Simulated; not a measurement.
Polarisabilities and homonuclear dispersion coefficients (atomic units). Code: a radial shooting solver on a logarithmic mesh with Libxc functionals. Model: non-relativistic Kohn-Sham, LDA (Slater exchange, VWN5 correlation), spin-polarised, spherical densities, point nucleus; open shells are filled with parallel spins first (spin-orbit coupling, left out, can overturn this in heavy ions). Response by self-consistent Sternheimer equations with the Hartree and adiabatic LDA kernel. For heavy and open-shell atoms this level of theory can miss by tens of per cent. "Uncoupled" leaves out the induced potential. Quadrupole and octupole values are given only where no p, d or f shell is open. The Sternheimer factor gamma scales a distant field gradient at the nucleus by 1 - gamma.

species,configuration,alpha1 (bohr^3),"alpha1, uncoupled",alpha2 (bohr^5),alpha3 (bohr^7),C6,C8,Sternheimer gamma,recommended alpha1
Pd3+,[Kr] 4d7,4.300,6.327,-,-,19.54,-,-,-
O+,[He] 2s2 2p3,2.645,3.407,-,-,5.220,-,-,-
Sr+,[Kr] 5s1,87.52,111.9,2079,16670,734.3,61100,-4.23,-
K+,[Ar],5.742,8.884,18.26,123.2,24.68,434.6,-20.1,-
Te,[Kr] 4d10 5s2 5p4,40.79,65.62,-,-,451.6,-,-,38 +/- 4
Mo+,[Kr] 4d5,20.84,29.73,-,-,135.1,-,-,-
Ti+,[Ar] 3d2 4s1,43.68,60.28,-,-,269.2,-,-,-
Ne2+,[He] 2s2 2p4,0.8744,1.088,-,-,1.111,-,-,-
Ru3+,[Kr] 4d5,4.941,7.127,-,-,22.63,-,-,-

Recommended values: Schwerdtfeger and Nagle, table of static dipole polarisabilities (2023 update), measured or computed.

Beside tabulated values, note that relativity, absent from the non-relativistic runs, is large for the heavy elements.

Run times: 9 timed runs behind this took 0.26 to 1.6 s of wall time each (median 1 s), on one thread (processor not recorded).
